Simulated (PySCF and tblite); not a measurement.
Values are calculated unless marked as measured or tabulated.
# Rotation: stationary points, barriers and rates

System: C₅H₉FSi, numbered as in [F:1][C@@H:2]1[SiH2:3][C@H:4]1[CH:5]1[CH2:6][CH2:7]1.

Motion: rotation about the C4–C5 bond (torsion C2–C4–C5–C6 from 101° to 231°, rising). Level: PBE0/pcSseg-1 + D3(BJ) on GFN2-xTB stationary points, with GFN2-xTB thermal terms. Rate constants are transition-state-theory values, counting equivalent paths, without tunnelling. Programs: tblite and PySCF.

```
 point  symmetry  E(GFN2) kcal/mol  E(DFT) kcal/mol  ZPE change kcal/mol  lowest mode cm⁻¹  dipole D
 start        C1               0.0              0.0                 0.00                46      1.93
saddle        C1               0.9              1.7                -0.10               44i      1.94
   end        C1              -0.2             -0.7                 0.04                57      1.89
```

```
Electronic barrier                                      : 1.7 kcal/mol
Barrier with zero-point energy                          : 1.6 kcal/mol
ΔH‡ (298 K)                                             : 1.1 kcal/mol
ΔS‡ (298 K, symmetry apart)                             : -3.9 cal/(mol K)
Paths                                                   : 1 equivalent path
End point                                               : a different minimum
Mean lifetime of the start against this motion at 298 K : 6.9 ps
Cost                                                    : 64 s on 1 thread of Arm Neoverse V2, shared host (rough), peak memory 0.94 GiB, launched as `OMP_NUM_THREADS=1 python ens_run.py task.json out`
```

```tsv
T/K	ΔG‡ kcal/mol	k s⁻¹	ΔG kcal/mol	k back s⁻¹
150	1.8	6.7×10⁹	-0.5	1.1×10⁹
200	1.9	3×10¹⁰	-0.5	8.5×10⁹
250	2.1	7.8×10¹⁰	-0.5	3×10¹⁰
298	2.2	1.4×10¹¹	-0.4	6.9×10¹⁰
350	2.4	2.4×10¹¹	-0.4	1.3×10¹¹
400	2.5	3.4×10¹¹	-0.4	2.1×10¹¹
500	2.9	5.7×10¹¹	-0.3	4.2×10¹¹
```

ΔG and ΔG‡ leave out symmetry numbers and mirror images; rates count paths: 1 out, 1 back.

The barrier is low, and the GFN2-xTB saddle may lie off the DFT one, so take it as rough.
